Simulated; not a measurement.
Values are calculated unless marked as measured or tabulated.
Ac33+, 56 electrons, occupied as [Kr] 4d10 4f10.

Code: a radial shooting solver on a logarithmic mesh with Libxc functionals. Model: scalar-relativistic Kohn-Sham, PBE, spin-polarised, spherical densities, finite nucleus; open shells are filled with parallel spins first (spin-orbit coupling, left out, can overturn this in heavy ions); Fermi nuclear charge, rms radius 5.6697 fm.

Energy parts (hartree):
total: -25141.7887
kinetic: 29229.3935
electron-nucleus: -61030.1700
Hartree: 7060.8197
exchange-correlation: -401.8318

Orbitals (lengths in bohr, moments of r in powers of bohr; r(max) is where P^2 peaks):
[
 {"orbital": "1s down", "occ.": "1", "eigenvalue (hartree)": "-3972.515", "r(max)": "0.008618", "<1/r>": "115.7"},
 {"orbital": "1s up", "occ.": "1", "eigenvalue (hartree)": "-3972.514", "r(max)": "0.008618", "<1/r>": "115.7"},
 {"orbital": "2s up", "occ.": "1", "eigenvalue (hartree)": "-766.2316", "r(max)": "0.05080", "<1/r>": "27.25"},
 {"orbital": "2s down", "occ.": "1", "eigenvalue (hartree)": "-766.2246", "r(max)": "0.05079", "<1/r>": "27.25"},
 {"orbital": "2p up", "occ.": "3", "eigenvalue (hartree)": "-650.3207", "r(max)": "0.04302", "<1/r>": "23.16"},
 {"orbital": "2p down", "occ.": "3", "eigenvalue (hartree)": "-650.3147", "r(max)": "0.04302", "<1/r>": "23.16"},
 {"orbital": "3s up", "occ.": "1", "eigenvalue (hartree)": "-220.6638", "r(max)": "0.1434", "<1/r>": "10.09"},
 {"orbital": "3s down", "occ.": "1", "eigenvalue (hartree)": "-220.4760", "r(max)": "0.1433", "<1/r>": "10.10"},
 {"orbital": "3p up", "occ.": "3", "eigenvalue (hartree)": "-188.1387", "r(max)": "0.1453", "<1/r>": "8.933"},
 {"orbital": "3p down", "occ.": "3", "eigenvalue (hartree)": "-187.9420", "r(max)": "0.1452", "<1/r>": "8.940"},
 {"orbital": "3d up", "occ.": "5", "eigenvalue (hartree)": "-158.5058", "r(max)": "0.1185", "<1/r>": "8.319"},
 {"orbital": "3d down", "occ.": "5", "eigenvalue (hartree)": "-158.3544", "r(max)": "0.1185", "<1/r>": "8.326"},
 {"orbital": "4s up", "occ.": "1", "eigenvalue (hartree)": "-82.43257", "r(max)": "0.3166", "<1/r>": "4.501"},
 {"orbital": "4s down", "occ.": "1", "eigenvalue (hartree)": "-82.15706", "r(max)": "0.3167", "<1/r>": "4.495"},
 {"orbital": "4p up", "occ.": "3", "eigenvalue (hartree)": "-71.43963", "r(max)": "0.3352", "<1/r>": "4.028"},
 {"orbital": "4p down", "occ.": "3", "eigenvalue (hartree)": "-71.18197", "r(max)": "0.3353", "<1/r>": "4.022"},
 {"orbital": "4d up", "occ.": "5", "eigenvalue (hartree)": "-60.02617", "r(max)": "0.3356", "<1/r>": "3.688"},
 {"orbital": "4d down", "occ.": "5", "eigenvalue (hartree)": "-59.77116", "r(max)": "0.3358", "<1/r>": "3.681"},
 {"orbital": "4f up", "occ.": "7", "eigenvalue (hartree)": "-48.10208", "r(max)": "0.2871", "<1/r>": "3.401"},
 {"orbital": "4f down", "occ.": "3", "eigenvalue (hartree)": "-47.81105", "r(max)": "0.2876", "<1/r>": "3.395"},
 {"orbital": "5s up", "occ.": "0", "eigenvalue (hartree)": "-41.41471", "r(max)": "0.6162", "<1/r>": "2.320"},
 {"orbital": "5s down", "occ.": "0", "eigenvalue (hartree)": "-41.28986", "r(max)": "0.6174", "<1/r>": "2.314"},
 {"orbital": "5p up", "occ.": "0", "eigenvalue (hartree)": "-37.14159", "r(max)": "0.6614", "<1/r>": "2.118"},
 {"orbital": "5p down", "occ.": "0", "eigenvalue (hartree)": "-37.03218", "r(max)": "0.6626", "<1/r>": "2.112"}
]

The highest occupied level is 4f down at -1301.0 eV. For comparison, the ionisation energy in NIST's Atomic Spectra Database is 1310 eV (theoretical). In exact Kohn-Sham theory the highest level is minus the ionisation energy, but local and semilocal functionals leave it too shallow, through self-interaction and a potential that decays too fast; potentials with the right tail come closer. The spin density at the nucleus is -57.4 e/bohr^3 (1s 0.2, 2s -11.8, 3s -112.1, 4s 66.4).

The calculation behind this needed 0.21 s on one thread (processor not recorded).
